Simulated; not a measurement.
A nudged elastic band was laid between two geometries of AlH5O3 + H2O (12 atoms, charge 0, multiplicity 1).

These are results of RKS PBE0-D4/def2-SVP, not measurements.

```json
{
  "movable images": "5",
  "climbing image": "yes",
  "spring": "5.0 eV/Å²",
  "optimiser": "quadratic models (default)",
  "start path": "through a guess of the saddle point",
  "force threshold": "0.05 eV/Å",
  "iteration limit": "60",
  "end points": "relaxed"
}
```

Initial state:

```xyz
12
Properties=species:S:1:pos:R:3
Al -0.381 -0.831 -0.234
H 0.907 -0.529 -1.162
O -0.067 -2.178 0.783
O -1.954 -0.494 -0.882
H 0.356 1.348 0.600
O -0.458 0.796 0.815
H 1.688 0.945 -0.691
O 1.752 1.717 -0.090
H -0.704 -2.512 1.416
H -2.426 -1.061 -1.491
H -1.245 1.256 0.486
H 2.533 1.543 0.449
```

Final state:

```xyz
12
Properties=species:S:1:pos:R:3
Al -0.745 0.118 0.241
H 1.989 -1.541 -1.237
O 0.517 -1.044 0.512
O -1.835 -0.024 -1.070
H 0.396 2.036 0.769
O -1.344 0.995 1.608
H 2.471 -1.681 -1.814
O 0.655 1.486 0.008
H 0.382 -1.946 0.803
H -1.651 -0.538 -1.857
H -2.276 1.158 1.754
H 1.439 0.981 0.283
```

**Question.** What changes between the two ends?

**Answer.** Bonds broken: Al1–H2, H5–O6, H7–O8. Bonds formed: Al1–O8, H2–H7, H5–O8. AlH5O3 + H2O becomes AlH5O4 + H2.

**Question.** What energy profile does the band end with?

**Answer.** The forces met the threshold. The highest image is number 3 of 0 to 6, 0.64 eV above the first end and 1.13 eV above the last; the last end lies 0.50 eV below the first. A vibrational analysis at the climbing image gives one clearly imaginary mode, 920i cm⁻¹: a first-order saddle point. The orbitals stay closed-shell, which can raise the energy where a bond breaks towards radicals; this wasn't checked here.

```csv
image,path coordinate (Å),energy (eV),Al1–H2 (Å),H5–O6 (Å),H7–O8 (Å)
0,0.00,0.00,1.62,1.01,0.98
1,1.27,0.01,1.62,1.01,0.98
2,2.53,0.33,1.62,0.97,0.98
3,3.80,0.64,1.80,0.97,1.16
4,5.39,-0.14,2.56,1.63,2.19
5,6.98,-0.46,3.00,2.10,3.07
6,8.57,-0.50,3.52,2.19,4.08
```

**Question.** What is the geometry of the highest image?

**Answer.** 
```xyz
12
Properties=species:S:1:pos:R:3:forces:R:3
Al -0.031 -0.357 -0.085 0.01 -0.01 -0.01
H 0.887 -0.713 -1.593 -0.01 0.00 0.00
O 0.440 -1.551 1.057 -0.01 -0.01 -0.02
O -1.611 -0.172 -0.827 0.00 0.00 0.00
H -0.384 1.922 0.958 0.00 0.00 0.00
O -0.869 1.096 1.087 -0.01 0.01 0.00
H 1.484 0.090 -1.068 0.02 0.01 0.02
O 1.499 0.820 -0.167 -0.01 0.01 -0.01
H -0.150 -2.237 1.369 0.00 0.01 0.02
H -1.799 -0.564 -1.682 0.00 0.00 0.00
H -1.655 1.126 0.501 0.00 0.00 0.01
H 2.190 0.539 0.450 0.00 0.00 -0.01
```

**Question.** What are the harmonic wavenumbers there?

**Answer.** 920i, 76, 123, 173, 215, 242, 320, 334, 387, 409, 452, 542, 588, 601, 643, 719, 739, 761, 844, 931, 1010, 1482, 1587, 1610, 1931, 3613, 3842, 3885, 3974, 3998 cm⁻¹.

Time of the run: 11 min on 2 threads of Arm Neoverse V1 (shared host), peak memory 0.24 GiB.
